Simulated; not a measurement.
`F/C=C(/F)I` and `FC=C(F)F` differ in one atom or group.

PBE0-D4/def2-TZVP geometries, multiplicity 1.

Elements past krypton have def2 core potentials.

| property | `F/C=C(/F)I` |
| --- | --- |
| LUMO energy (B3LYP/def2-TZVPP) / eV | -1.35 |
| zero-point energy (PBE0-D4/def2-TZVP) / kJ/mol | 70.8 |
| HOMO energy (B3LYP/def2-TZVPP) / eV | -7.00 |
| size of the dipole moment (PBE/def2-TZVPP) / D | 0.50 |
| HOMO–LUMO gap (PBE0/def2-TZVPP) / eV | 6.13 |
| HOMO–LUMO gap (B3LYP/def2-TZVPP) / eV | 5.64 |

**Question.** Give the same properties after the change, and the shifts. (Estimate.)

**Answer.** Computed: 
```tsv
property	`FC=C(F)F`	shift
LUMO energy (B3LYP/def2-TZVPP) / eV	0.27	1.62
zero-point energy (PBE0-D4/def2-TZVP) / kJ/mol	78.0	7.2
HOMO energy (B3LYP/def2-TZVPP) / eV	-7.36	-0.36
size of the dipole moment (PBE/def2-TZVPP) / D	1.09	0.59
HOMO–LUMO gap (PBE0/def2-TZVPP) / eV	8.16	2.03
HOMO–LUMO gap (B3LYP/def2-TZVPP) / eV	7.63	1.99
```

With PBE0 the HOMO falls by 0.35 eV and the LUMO rises by 1.68 eV, so the gap widens by about 2.03 eV. PBE moves the HOMO by -0.13 eV and ωB97M-V by -0.51 eV. Dipoles are sizes alone; their direction can turn.

B3LYP here is the variant with VWN-RPA as its local correlation; programs differ in this.

Spin–orbit coupling is left out; it splits and shifts lone-pair levels of the heavy atoms by tenths of an eV.

Positive LUMOs are unbound, so they and the gaps depend on the basis.

Wall times of runs on species here (6 atoms): PBE0-D4/def2-TZVPP single point (2 runs), 1.4 to 2.2 s each; B97M-V/def2-TZVPP single point (2 runs), 3.8 to 6.5 s each; PBE0-D4/def2-TZVP relaxation (2 runs), 12 to 22 s each; PBE0-D4/def2-TZVP vibrational analysis (2 runs), 42 to 88 s each. They ran on 2 threads of Intel Xeon Platinum 8488C (where recorded). Some hosts were shared with other jobs. The program was a development build.
